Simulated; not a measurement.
Ta2+, configuration [Kr] 4d10 4f14 5p6 5d3 6s2 (not the ground configuration). All-electron calculation, scalar-relativistic Kohn-Sham, PBEsol, spin-unpolarised, spherical densities, finite nucleus; Fermi nuclear charge, rms radius 5.3507 fm. Program: a radial shooting solver on a logarithmic mesh with Libxc functionals.

Unscreened Slater integrals over Kohn-Sham orbitals (eV).

integral     value
F0(6s,6s)   9.2128
F0(6s,5d)   10.629
G2(6s,5d)   2.7988
F0(6s,4f)   12.030
G3(6s,4f)  0.43773
F0(6s,5p)   11.286
G1(6s,5p)  0.97130
F0(5d,5d)   14.095
F2(5d,5d)   7.3654
F4(5d,5d)   4.8805
F0(5d,4f)   18.093
F2(5d,4f)   4.3971
F4(5d,4f)   2.1063
G1(5d,4f)   1.7518
G3(5d,4f)   1.5246
G5(5d,4f)   1.1880
F0(5d,5p)   16.141
F2(5d,5p)   7.9263
G1(5d,5p)   9.4098
G3(5d,5p)   5.8251
F0(4f,4f)   40.095
F2(4f,4f)   19.301
F4(4f,4f)   12.158
F6(4f,4f)   8.7606
F0(4f,5p)   23.931
F2(4f,5p)   7.8274
G2(4f,5p)   3.5486
G4(4f,5p)   2.8534
F0(5p,5p)   19.668
F2(5p,5p)   10.630

Derived for the open shells (J is the average intra-shell exchange parameter used in DFT+U). 5d: Racah B = F2/49 - 5 F4/441 = 0.09498 eV, C = 35 F4/441 = 0.3873 eV, C/B = 4.08, F4/F2 = 0.663, J = (F2 + F4)/14 = 0.8747 eV.

Time and hardware: the run behind this needed 0.11 s of wall time on one thread (processor not recorded).
